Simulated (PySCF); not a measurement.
Intended: C4H12O2Si, charge +1, doublet, at a GFN2-xTB geometry (a state made from the parent by changing its charge; the spin is typed, not shown lowest), CASSCF(9,8)/STO-3G (PySCF).

Here is a job for PySCF.
```python
from pyscf import gto, scf, mcscf
import numpy

mol = gto.M(
    atom='''
C    -2.10173562   -1.50525296    0.68774317
O    -0.80948228   -0.96913712    0.51936112
Si   -0.04364841    0.24768402   -0.16798769
C    -0.62865289    2.00900400    0.40459333
C    -0.27525833    0.37638019   -2.09254715
O     1.52525191    0.19255515    0.08899196
C     2.50374719   -0.57472526    0.73042997
H    -2.02001852   -2.34915731    1.37193445
H    -2.49393356   -1.84884143   -0.27044033
H    -2.77689753   -0.75685253    1.10350211
H    -1.64602537    2.18093075    0.07378247
H     0.02850831    2.76474972   -0.00772343
H    -0.57911479    2.02824992    1.48848712
H    -0.01066327   -0.58800432   -2.51392349
H     0.37859854    1.14357023   -2.48864744
H    -1.30766148    0.61338691   -2.32055564
H     3.02490352    0.06323355    1.44924916
H     2.06924667   -1.43525795    1.23641573
H     3.22937595   -0.90336400   -0.01839389
''',
    basis='sto-3g',
    charge=1,
    spin=1,
    verbose=3,
)

mf = scf.ROHF(mol)
mf.kernel()
mc = mcscf.CASSCF(mf, 52, 9)
mc.fix_spin_(ss=0.75)
mc.kernel()
occ = numpy.linalg.eigvalsh(mc.fcisolver.make_rdm1(mc.ci, mc.ncas, mc.nelecas))[::-1]
ss = mc.fcisolver.spin_square(mc.ci, mc.ncas, mc.nelecas)[0]
print('natural occupations', occ.round(4), ' <S^2>', round(ss, 4))
```

Output, abridged:

```
converged SCF energy = -589.698820260671
Traceback (most recent call last):
  File "input.py", line 36, in <module>
  File "site-packages/pyscf/mcscf/mc1step.py", line 870, in kernel
  File "site-packages/pyscf/mcscf/casci.py", line 878, in check_sanity
AssertionError
```

Q: Diagnose this run.

A: The active space reaches past the basis. The run stops with an error: `AssertionError`. Mend: 8 orbitals.
```diff
 mf.kernel()
-mc = mcscf.CASSCF(mf, 52, 9)
+mc = mcscf.CASSCF(mf, 8, 9)
 mc.fix_spin_(ss=0.75)
```
The mended run converges to -589.78366 Eh.
